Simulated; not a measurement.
The aim was a calculation of C₅H₁₁Si (SMILES [CH]=C[Si](C)(C)C), doublet (typed; the unrestricted solution is spin-contaminated), geometry from GFN2-xTB with CCSD/STO-3G.

Here is a job for the program.
Input:
```yaml
crystal:
  periodic: [false, false, false]
  atoms:
    - {symbol: C, position_ang: [0.14448645, 2.33517149, -1.12412862]}
    - {symbol: C, position_ang: [0.65102697, 1.50523725, -0.28117228]}
    - {symbol: Si, position_ang: [-0.00433906, -0.27160853, 0.14065850]}
    - {symbol: C, position_ang: [-0.40943509, -0.31259644, 2.00530085]}
    - {symbol: C, position_ang: [-1.55808201, -0.65114497, -0.89294607]}
    - {symbol: C, position_ang: [1.38929570, -1.51328348, -0.25771238]}
    - {symbol: H, position_ang: [-0.69504943, 2.32329597, -1.78512354]}
    - {symbol: H, position_ang: [1.53767091, 1.76376229, 0.28640111]}
    - {symbol: H, position_ang: [-0.77728748, -1.28958076, 2.30547255]}
    - {symbol: H, position_ang: [-1.17047554, 0.41857297, 2.26060601]}
    - {symbol: H, position_ang: [0.46872598, -0.09488517, 2.60575706]}
    - {symbol: H, position_ang: [-2.34937526, 0.06347837, -0.68864491]}
    - {symbol: H, position_ang: [-1.34202296, -0.60894847, -1.95601165]}
    - {symbol: H, position_ang: [-1.94597047, -1.64215993, -0.67545202]}
    - {symbol: H, position_ang: [2.28238812, -1.30553916, 0.32395847]}
    - {symbol: H, position_ang: [1.08309078, -2.53141865, -0.03510036]}
    - {symbol: H, position_ang: [1.66530009, -1.47436124, -1.30713062]}
basis:
  gaussian:
    orbitals: STO-3G
magnetization: {spin_polarized: true, initial_magnetization: 1}
correlation: {method: ccsd}
total_charge: 0.5
```

What the program printed (banner, timings and long lists left out):

```
Error: invalid value for `total_charge`: a molecule in open space takes a whole number
```

### Question
Find the mistake and give the fix.

### Answer
The charge isn't a whole number. The program stops before any SCF cycle: `Error: invalid value for 'total_charge': a molecule in open space takes a whole number`. Mend: a whole number.
```diff
 correlation: {method: ccsd}
-total_charge: 0.5
```
The mended run converges to -479.38389 Eh.
